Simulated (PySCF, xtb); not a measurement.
(3E)-penta-1,3-diene (C5H8), SMILES C=C/C=C/C.

xtb with GFN2-xTB at its own geometry gives an orbital gap of 3.68 eV and a dipole moment of 0.71 D.

The structure is a stationary point at B3LYP-D3(BJ)/def2-SVP. Other conformers were not sampled.

### Question
What does ωB97X/def2-TZVP (PySCF) give? (Estimate from the structure and the level; the computed values follow.)

### Answer
gap 10.07 eV (levels -8.64 and 1.43 eV), dipole 0.66 D.
